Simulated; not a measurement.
Cost and result for the atomization energy of C₂H₇AsSi, SMILES `C1[SiH2]C[AsH]1` (11 atoms, 11 bonds).

Cartesian coordinates in Å:
```
C -0.560 -1.195 0.424
Si -0.749 0.340 -0.636
C 1.083 0.710 -0.492
As 1.154 -0.440 1.156
H -1.313 -1.433 1.172
H -0.310 -2.099 -0.134
H -1.536 1.370 0.094
H -1.330 0.184 -2.004
H 1.420 1.736 -0.351
H 1.701 0.232 -1.255
H 0.440 0.595 2.027
```

Total charge 0; spin multiplicity 1. Correlated methods include outer-core shells of As, which these sets cover unevenly. Scalar relativity is left out up to krypton. Geometry: relaxed with PBE0-D4/def2-TZVP. Program: an electronic-structure code. All runs use 4 threads of an Arm Neoverse V1 on a shared host. Times are those of one run each, without the atoms' runs, and a repeat can differ threefold. Electronic energies, without spin–orbit coupling; frozen cores. CCSD(T)/CBS adds CCSD(T) − MP2 in def2-TZVPP to the MP2 limit, and its time is that of the two runs behind it. T1 = 0.011. With those shells the extrapolation isn't a true limit. B3LYP takes the VWN-RPA correlation (the form of Gaussian; ORCA's B3LYP/G).

CCSD(T)/CBS is a level of theory with its own doubt, some kJ/mol a heavy atom from the limit and from the frozen cores, so smaller differences don't rank the functionals.

```tsv
level	functions	wall time	atomization (kcal/mol)	difference from CCSD(T)/CBS	per bond
PBE-D4/def2-TZVPP (with forces)	250	3.1 s	907.9	10.4	0.9
PBE0-D4/def2-TZVPP	250	3.8 s	898.6	1.1	0.1
B3LYP-D4/def2-TZVPP (with forces)	250	6 s	898.2	0.7	0.1
r2SCAN-D4/def2-TZVPP (with forces)	250	6.5 s	899.5	2.0	0.2
B2PLYP/def2-TZVPP	250	7 s	886.0	-11.5	-1.0
ωB97X-V/def2-TZVPP	250	10 s	904.9	7.4	0.7
ωB97M-V/def2-TZVPP (with forces)	250	15 s	899.4	1.9	0.2
MP2/def2-QZVPP	483	30 s	891.5	-6.0	-0.5
CCSD(T)/def2-TZVPP	250	3.2 min	876.2	-21.3	-1.9
CCSD(T)/CBS(def2)	–	3.7 min	897.5	0.0	0.0
```

The D4 term adds +10.8 kcal/mol with B3LYP and +5.5 kcal/mol with PBE0; it sums over pairs of atoms, weighted by their polarisabilities, and B3LYP, whose exchange is more repulsive, gets the larger term. In def2-TZVPP, CCSD(T) changes the Hartree–Fock value by +222.3 kcal/mol (the triples alone add +12.6 kcal/mol) and MP2 changes it by +225.1 kcal/mol; breaking electron pairs costs correlation energy, which Hartree–Fock lacks. From PBE to PBE0 (25 % exact exchange), in def2-TZVPP and without D4, the atomization energy moves by −8.2 kcal/mol: exact exchange takes away binding that semilocal exchange gives to molecules.
